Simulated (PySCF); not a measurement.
PySCF input file for C3H9ClSi2, SMILES C/C=C(/[SiH3])[SiH2]Cl, PBE/def2-TZVP. Geometry optimised at PBE0-D3(BJ)/def2-SVP. The structure was generated by enumeration; whether it is a known compound was not checked. Other conformers were not sampled.

```python
import numpy as np
from pyscf import gto, scf, dft, lo
from pyscf.data import radii
from pyscf.prop.polarizability import rks as pol

mol = gto.M(
    atom='''
    C     2.35541915   -0.88155512   -0.00027458
    C     0.99420241   -1.41334781   -0.29441277
    C    -0.14487823   -0.70713851   -0.46125237
    Si   -1.75502101   -1.60654633   -0.79348474
    Si   -0.18391873    1.15677005   -0.37705328
    Cl    0.36570827    1.83792036    1.51093429
    H     2.72991498   -1.30742044    0.94568478
    H     2.38677390    0.21290156    0.09050730
    H     3.06627355   -1.19458287   -0.78323115
    H     0.94877410   -2.51111563   -0.37109990
    H    -2.35065533   -1.17151485   -2.09587744
    H    -1.49771262   -3.07919290   -0.83915334
    H    -2.75844562   -1.30912320    0.27536724
    H     0.74808990    1.79309911   -1.35237017
    H    -1.57335726    1.63141990   -0.63253995
    ''',
    basis='def2-TZVP',
    charge=0,
    spin=0,
    max_memory=1600,
    verbose=4,
)
mf = dft.RKS(mol, xc='pbe').density_fit(auxbasis='def2-universal-jkfit')
mf.grids.level = 3
mf.conv_tol = 1e-10
mf.max_cycle = 100
mf.kernel()
mf.analyze()

# [left out here: the lines that compute and print the populations, bond orders and multipoles]
```

Output:

```
PySCF version 2.14.0

[INPUT] verbose = 4
[INPUT] num. atoms = 15
[INPUT] num. electrons = 72
[INPUT] charge = 0
[INPUT] spin (= nelec alpha-beta = 2S) = 0
[INPUT] symmetry False subgroup None
[INPUT] Mole.unit = angstrom
[INPUT] Symbol           X                Y                Z      unit          X                Y                Z       unit  Magmom
[INPUT]  1 C      2.355419150000  -0.881555120000  -0.000274580000 AA    4.451097102056  -1.665897740508  -0.000518880999 Bohr   0.0
[INPUT]  2 C      0.994202410000  -1.413347810000  -0.294412770000 AA    1.878770267283  -2.670840279654  -0.556359502875 Bohr   0.0
[INPUT]  3 C     -0.144878230000  -0.707138510000  -0.461252370000 AA   -0.273780176112  -1.336298116033  -0.871640653607 Bohr   0.0
[INPUT]  4 Si    -1.755021010000  -1.606546330000  -0.793484740000 AA   -3.316509051758  -3.035932570125  -1.499468842622 Bohr   0.0
[INPUT]  5 Si    -0.183918730000   1.156770050000  -0.377053280000 AA   -0.347556028878   2.185978583599  -0.712527433569 Bohr   0.0
[INPUT]  6 Cl     0.365708270000   1.837920360000   1.510934290000 AA    0.691088471788   3.473166119162   2.855252000314 Bohr   0.0
[INPUT]  7 H      2.729914980000  -1.307420440000   0.945684780000 AA    5.158791655548  -2.470666561258   1.787085234370 Bohr   0.0
[INPUT]  8 H      2.386773900000   0.212901560000   0.090507300000 AA    4.510348992260   0.402325639893   0.171034009274 Bohr   0.0
[INPUT]  9 H      3.066273550000  -1.194582870000  -0.783231150000 AA    5.794417232498  -2.257434457397  -1.480092365728 Bohr   0.0
[INPUT] 10 H      0.948774100000  -2.511115630000  -0.371099900000 AA    1.792923203081  -4.745320807815  -0.701277175853 Bohr   0.0
[INPUT] 11 H     -2.350655330000  -1.171514850000  -2.095877440000 AA   -4.442094786949  -2.213842217361  -3.960634352255 Bohr   0.0
[INPUT] 12 H     -1.497712620000  -3.079192900000  -0.839153340000 AA   -2.830266665105  -5.818831265705  -1.585769989114 Bohr   0.0
[...]
pop of  0 C 3dxz          0.00085
pop of  0 C 3dx2-y2       0.00101
pop of  0 C 4dxy          0.00017
pop of  0 C 4dyz          0.00006
pop of  0 C 4dz^2         0.00012
pop of  0 C 4dxz          0.00013
pop of  0 C 4dx2-y2       0.00026
pop of  0 C 4f-3          0.00065
pop of  0 C 4f-2          0.00006
pop of  0 C 4f-1          0.00049
pop of  0 C 4f+0          0.00009
pop of  0 C 4f+1          0.00057
pop of  0 C 4f+2          0.00020
pop of  0 C 4f+3          0.00005
pop of  1 C 1s            1.99986
pop of  1 C 2s            1.00102
pop of  1 C 3s            0.00297
pop of  1 C 4s            0.00040
pop of  1 C 5s            0.00007
pop of  1 C 2px           1.01510
pop of  1 C 2py           1.09273
pop of  1 C 2pz           0.90136
pop of  1 C 3px           0.00319
pop of  1 C 3py           0.00297
pop of  1 C 3pz           0.00281
pop of  1 C 4px           0.00089
pop of  1 C 4py           0.00070
pop of  1 C 4pz           0.00056
pop of  1 C 3dxy          0.00116
pop of  1 C 3dyz          0.00015
pop of  1 C 3dz^2         0.00162
pop of  1 C 3dxz          0.00083
pop of  1 C 3dx2-y2       0.00079
pop of  1 C 4dxy          0.00020
pop of  1 C 4dyz          0.00008
pop of  1 C 4dz^2         0.00007
pop of  1 C 4dxz          0.00011
pop of  1 C 4dx2-y2       0.00053
pop of  1 C 4f-3          0.00073
pop of  1 C 4f-2          0.00009
pop of  1 C 4f-1          0.00040
pop of  1 C 4f+0          0.00022
pop of  1 C 4f+1          0.00034
pop of  1 C 4f+2          0.00008
pop of  1 C 4f+3          0.00015
pop of  2 C 1s            1.99986
pop of  2 C 2s            1.09151
pop of  2 C 3s            0.00190
pop of  2 C 4s            0.00197
pop of  2 C 5s            0.00021
pop of  2 C 2px           1.13513
pop of  2 C 2py           1.16517
pop of  2 C 2pz           1.05226
pop of  2 C 3px           0.00203
pop of  2 C 3py           0.00155
pop of  2 C 3pz           0.00383
pop of  2 C 4px           0.00124
pop of  2 C 4py           0.00137
pop of  2 C 4pz           0.00040
pop of  2 C 3dxy          0.00051
pop of  2 C 3dyz          0.00035
pop of  2 C 3dz^2         0.00238
pop of  2 C 3dxz          0.00042
pop of  2 C 3dx2-y2       0.00076
pop of  2 C 4dxy          0.00050
pop of  2 C 4dyz          0.00029
pop of  2 C 4dz^2         0.00030
pop of  2 C 4dxz          0.00025
pop of  2 C 4dx2-y2       0.00035
pop of  2 C 4f-3          0.00091
pop of  2 C 4f-2          0.00011
pop of  2 C 4f-1          0.00054
pop of  2 C 4f+0          0.00049
pop of  2 C 4f+1          0.00049
pop of  2 C 4f+2          0.00008
pop of  2 C 4f+3          0.00009
pop of  3 Si 1s           1.99998
pop of  3 Si 2s           1.99955
pop of  3 Si 3s           1.09041
pop of  3 Si 4s           0.00327
pop of  3 Si 5s           0.00026
pop of  3 Si 2px          1.99978
pop of  3 Si 2py          1.99978
pop of  3 Si 2pz          1.99978
pop of  3 Si 3px          0.75323
pop of  3 Si 3py          0.81462
pop of  3 Si 3pz          0.85541
pop of  3 Si 4px          0.00752
pop of  3 Si 4py          0.00643
pop of  3 Si 4pz          0.00806
pop of  3 Si 5px          0.00087
pop of  3 Si 5py          0.00082
pop of  3 Si 5pz          0.00048
pop of  3 Si 6px          0.00011
pop of  3 Si 6py          0.00009
pop of  3 Si 6pz          0.00007
pop of  3 Si 3dxy         0.00387
pop of  3 Si 3dyz         0.00279
pop of  3 Si 3dz^2        0.00534
pop of  3 Si 3dxz         0.00876
pop of  3 Si 3dx2-y2      0.00454
pop of  3 Si 4dxy         0.00078
pop of  3 Si 4dyz         0.00034
pop of  3 Si 4dz^2        0.00115
pop of  3 Si 4dxz         0.00189
pop of  3 Si 4dx2-y2      0.00267
pop of  3 Si 4f-3         0.00052
pop of  3 Si 4f-2         0.00018
pop of  3 Si 4f-1         0.00026
pop of  3 Si 4f+0         0.00015
pop of  3 Si 4f+1         0.00075
pop of  3 Si 4f+2         0.00021
pop of  3 Si 4f+3         0.00014
pop of  4 Si 1s           1.99998
pop of  4 Si 2s           1.99957
pop of  4 Si 3s           1.07024
pop of  4 Si 4s           0.00482
pop of  4 Si 5s           0.00028
pop of  4 Si 2px          1.99979
pop of  4 Si 2py          1.99980
pop of  4 Si 2pz          1.99977
pop of  4 Si 3px          0.85955
pop of  4 Si 3py          0.74091
pop of  4 Si 3pz          0.62410
pop of  4 Si 4px          0.00683
pop of  4 Si 4py          0.00850
pop of  4 Si 4pz          0.01197
pop of  4 Si 5px          0.00070
pop of  4 Si 5py          0.00113
pop of  4 Si 5pz          0.00046
pop of  4 Si 6px          0.00009
pop of  4 Si 6py          0.00014
pop of  4 Si 6pz          0.00005
pop of  4 Si 3dxy         0.00441
pop of  4 Si 3dyz         0.00956
pop of  4 Si 3dz^2        0.00864
pop of  4 Si 3dxz         0.00984
pop of  4 Si 3dx2-y2      0.00699
pop of  4 Si 4dxy         0.00242
pop of  4 Si 4dyz         0.00196
pop of  4 Si 4dz^2        0.00173
pop of  4 Si 4dxz         0.00155
pop of  4 Si 4dx2-y2      0.00205
pop of  4 Si 4f-3         0.00056
pop of  4 Si 4f-2         0.00015
pop of  4 Si 4f-1         0.00081
pop of  4 Si 4f+0         0.00068
pop of  4 Si 4f+1         0.00071
pop of  4 Si 4f+2         0.00051
pop of  4 Si 4f+3         0.00022
pop of  5 Cl 1s           1.99999
pop of  5 Cl 2s           1.99963
pop of  5 Cl 3s           1.86741
pop of  5 Cl 4s           0.00127
pop of  5 Cl 5s           0.00021
pop of  5 Cl 2px          1.99989
pop of  5 Cl 2py          1.99989
pop of  5 Cl 2pz          1.99987
pop of  5 Cl 3px          1.90447
pop of  5 Cl 3py          1.88732
pop of  5 Cl 3pz          1.60992
pop of  5 Cl 4px          0.00173
pop of  5 Cl 4py          0.00144
pop of  5 Cl 4pz          0.00183
pop of  5 Cl 5px          0.00017
pop of  5 Cl 5py          0.00017
pop of  5 Cl 5pz          0.00038
pop of  5 Cl 6px          0.00014
pop of  5 Cl 6py          0.00012
pop of  5 Cl 6pz          0.00008
pop of  5 Cl 3dxy         0.00079
pop of  5 Cl 3dyz         0.00493
pop of  5 Cl 3dz^2        0.00718
pop of  5 Cl 3dxz         0.00410
pop of  5 Cl 3dx2-y2      0.00071
pop of  5 Cl 4dxy         0.00011
pop of  5 Cl 4dyz         0.00034
pop of  5 Cl 4dz^2        0.00039
pop of  5 Cl 4dxz         0.00033
pop of  5 Cl 4dx2-y2      0.00005
pop of  5 Cl 4f-3         0.00001
pop of  5 Cl 4f-2         0.00017
pop of  5 Cl 4f-1         0.00045
pop of  5 Cl 4f+0         0.00042
pop of  5 Cl 4f+1         0.00036
pop of  5 Cl 4f+2         0.00012
pop of  5 Cl 4f+3         0.00001
pop of  6 H 1s            0.85392
pop of  6 H 2s            0.00405
pop of  6 H 3s            0.00254
pop of  6 H 2px           0.00016
pop of  6 H 2py           0.00012
pop of  6 H 2pz           0.00045
pop of  7 H 1s            0.86718
pop of  7 H 2s            0.00407
pop of  7 H 3s            0.00240
pop of  7 H 2px           0.00010
pop of  7 H 2py           0.00059
pop of  7 H 2pz           0.00008
pop of  8 H 1s            0.85769
pop of  8 H 2s            0.00397
pop of  8 H 3s            0.00250
pop of  8 H 2px           0.00034
pop of  8 H 2py           0.00009
pop of  8 H 2pz           0.00031
pop of  9 H 1s            0.88062
pop of  9 H 2s            0.00452
pop of  9 H 3s            0.00274
pop of  9 H 2px           0.00015
pop of  9 H 2py           0.00072
pop of  9 H 2pz           0.00020
pop of  10 H 1s           1.07531
pop of  10 H 2s           0.00289
pop of  10 H 3s           0.00074
pop of  10 H 2px          0.00051
pop of  10 H 2py          0.00036
pop of  10 H 2pz          0.00247
pop of  11 H 1s           1.07291
pop of  11 H 2s           0.00280
pop of  11 H 3s           0.00049
pop of  11 H 2px          0.00013
pop of  11 H 2py          0.00293
pop of  11 H 2pz          0.00001
pop of  12 H 1s           1.07181
pop of  12 H 2s           0.00305
pop of  12 H 3s           0.00071
pop of  12 H 2px          0.00142
pop of  12 H 2py          0.00020
pop of  12 H 2pz          0.00174
pop of  13 H 1s           1.07547
pop of  13 H 2s           0.00355
pop of  13 H 3s           0.00097
pop of  13 H 2px          0.00162
pop of  13 H 2py          0.00078
pop of  13 H 2pz          0.00144
pop of  14 H 1s           1.07431
pop of  14 H 2s           0.00366
pop of  14 H 3s           0.00077
pop of  14 H 2px          0.00299
pop of  14 H 2py          0.00053
pop of  14 H 2pz          0.00019
 [note: PySCF takes these on meta-Lowdin orbitals]
 ** Mulliken atomic charges  **
charge of    0C =     -0.35153
charge of    1C =     -0.03219
charge of    2C =     -0.46723
charge of    3Si =      0.42511
charge of    4Si =      0.61854
charge of    5Cl =     -0.29639
charge of    6H =      0.13875
charge of    7H =      0.12557
charge of    8H =      0.13509
charge of    9H =      0.11104
charge of   10H =     -0.08228
charge of   11H =     -0.07928
charge of   12H =     -0.07894
charge of   13H =     -0.08383
charge of   14H =     -0.08244
Dipole moment(X, Y, Z, Debye):  1.26660, -1.28893, -0.83326
Mulliken charges [-0.3204 -0.1336 -0.0592  0.0966  0.2536 -0.2417  0.1344  0.1339  0.1314
  0.1086 -0.024  -0.0305 -0.0188 -0.0165 -0.0137] spin [0. 0. 0. 0. 0. 0. 0. 0. 0. 0. 0. 0. 0. 0. 0.]
lowdin charges [-0.2926 -0.1748 -0.3904  0.2478 -0.0211  0.2014  0.1417  0.131   0.139
  0.1451 -0.028  -0.0259 -0.0257 -0.0268 -0.0207] spin [0. 0. 0. 0. 0. 0. 0. 0. 0. 0. 0. 0. 0. 0. 0.]
meta_lowdin charges [-0.3515 -0.0322 -0.4672  0.4251  0.6185 -0.2964  0.1388  0.1256  0.1351
  0.111  -0.0823 -0.0793 -0.0789 -0.0838 -0.0824] spin [0. 0. 0. 0. 0. 0. 0. 0. 0. 0. 0. 0. 0. 0. 0.]
IAO charges [-0.437  -0.0632 -0.5723  0.5622  0.7475 -0.3172  0.1682  0.1523  0.1642
  0.1397 -0.1104 -0.106  -0.1069 -0.1124 -0.1087] spin [0. 0. 0. 0. 0. 0. 0. 0. 0. 0. 0. 0. 0. 0. 0.]
bond order C1-C2: Mayer 0.990, Wiberg (Lowdin) 1.326
bond order C1-C3: Mayer 0.023, Wiberg (Lowdin) 0.212
bond order C2-C3: Mayer 1.759, Wiberg (Lowdin) 1.940
bond order C2-Si4: Mayer 0.101, Wiberg (Lowdin) 0.275
bond order C3-Si4: Mayer 0.978, Wiberg (Lowdin) 1.126
bond order C2-Si5: Mayer 0.085, Wiberg (Lowdin) 0.250
bond order C3-Si5: Mayer 0.998, Wiberg (Lowdin) 1.116
bond order Si4-Si5: Mayer 0.067, Wiberg (Lowdin) 0.181
bond order Si5-Cl6: Mayer 1.142, Wiberg (Lowdin) 1.795
bond order C1-H7: Mayer 0.940, Wiberg (Lowdin) 0.875
bond order C1-H8: Mayer 0.960, Wiberg (Lowdin) 0.879
bond order C1-H9: Mayer 0.940, Wiberg (Lowdin) 0.877
bond order C2-H10: Mayer 0.938, Wiberg (Lowdin) 0.812
bond order C3-H10: Mayer -0.009, Wiberg (Lowdin) 0.109
bond order Si4-H11: Mayer 0.934, Wiberg (Lowdin) 0.942
bond order Si4-H12: Mayer 0.942, Wiberg (Lowdin) 0.935
bond order Si4-H13: Mayer 0.935, Wiberg (Lowdin) 0.942
bond order Si5-H14: Mayer 0.917, Wiberg (Lowdin) 0.920
bond order Si5-H15: Mayer 0.932, Wiberg (Lowdin) 0.917
dipole / D [ 1.2666 -1.2889 -0.8333] traceless quadrupole (Buckingham) / D A [[ 3.4223 -4.103  -0.4396]
 [-4.103  -0.943  -2.8819]
 [-0.4396 -2.8819 -2.4793]]
ESP charges [-0.5167  0.085  -0.0589  0.011   0.0638 -0.1284  0.1689  0.1563  0.1645
  0.0814 -0.0084 -0.0263 -0.0062  0.0022  0.0118]
Isotropic polarizability 105.28145349
Polarizability anisotropy 25.7724637453
 [note: both in bohr^3; PySCF takes this anisotropy from the diagonal elements only, so it depends on the axes; the off-diagonal elements (xy -0.59, xz 9.23, yz 7.66) make the rotation-invariant anisotropy larger]
```

Self-consistency was reached.
